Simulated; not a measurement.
An input meant for HgMe2 (C₂H₆Hg) (charge 0, singlet; scaled by 1.25).

```yaml
crystal:
  periodic: [false, false, false]
  atoms:
    - {symbol: Hg, position_ang: [0.000109, 0.000200, 0.000001]}
    - {symbol: C, position_ang: [-0.008185, -0.035039, 4.949677]}
    - {symbol: H, position_ang: [-1.033882, 2.146070, 5.867806]}
    - {symbol: H, position_ang: [2.396883, -0.248529, 5.856492]}
    - {symbol: H, position_ang: [-1.392293, -2.022246, 5.837067]}
    - {symbol: C, position_ang: [0.008261, 0.035167, -4.949676]}
    - {symbol: H, position_ang: [-2.405824, 0.041861, -5.857623]}
    - {symbol: H, position_ang: [1.217138, -2.050597, -5.866427]}
    - {symbol: H, position_ang: [1.217791, 2.133114, -5.837319]}
basis:
  gaussian: {orbitals: def2-mTZVP}
hamiltonian: {xc: {name: rPW86-PBE}}
scf: {lower_state_search: off}
output: {forces: true}
```

```sh
$ dft run in.yaml --threads 2 --pin off --events-out ev --progress --plain --max-ram 4352MiB
```

Output, abridged:

```
Functional definition: rPW86-PBE
994 factors; their error is unknown
mean field evaluation 1: about -6311.8350 eV, gradient 3.6e1 eV
mean field evaluation 2: about -6122.6217 eV, gradient 1.5e2 eV
mean field evaluation 4: about -6248.8940 eV, gradient 1.3e2 eV
mean field evaluation 8: about -6316.7894 eV, gradient 5.2e1 eV
mean field evaluation 16: about -6329.2640 eV, gradient 2.2e-6 eV
mean field -6329.26397195 eV, -232.5961608400 hartree, gradient 1.4e-6 eV, S^2 0.000000; 0 other end points of the search recorded, 0 dependent functions left out
reference -6329.26418360 eV, -232.5961686179 hartree; 19, 19 occupied and 73, 73 virtual orbitals, 994 factors
Total energy: -6329.26418360 eV, -232.5961686179 hartree
Atom 0 at     0.000109     0.000200     0.000001 Å, force    -0.000000    -0.000001    -0.000000 eV/Å
Atom 1 at    -0.008185    -0.035039     4.949677 Å, force    -0.002768    -0.011408     1.576629 eV/Å
Atom 2 at    -1.033882     2.146070     5.867806 Å, force     0.596107    -1.267491    -0.543427 eV/Å
Atom 3 at     2.396883    -0.248529     5.856492 Å, force    -1.397703     0.124140    -0.536850 eV/Å
Atom 4 at    -1.392293    -2.022246     5.837067 Å, force     0.804413     1.154966    -0.525569 eV/Å
Atom 5 at     0.008261     0.035167    -4.949676 Å, force     0.002502     0.010959    -1.576634 eV/Å
Atom 6 at    -2.405824     0.041861    -5.857623 Å, force     1.402958    -0.003960     0.537514 eV/Å
Atom 7 at     1.217138    -2.050597    -5.866427 Å, force    -0.702567     1.212094     0.542628 eV/Å
Atom 8 at     1.217791     2.133114    -5.837319 Å, force    -0.702941    -1.219300     0.525709 eV/Å
Dipole moment:     0.000011     0.000019     0.000001 e Å
Checks for a lower state left out: stability, starts, cluster_reference, orbital_swaps, neighbouring_geometries, increment
```

Something in this input is off. What?

The coordinates are in bohr but typed as ångström. Self-consistency was reached. The result belongs to that input, not to the species as meant.

The calculation behind this (9 atoms in its input) took 3.1 s of wall time on 2 threads of Intel Xeon Platinum 8375C. The host was shared with other jobs. The program was a development build.
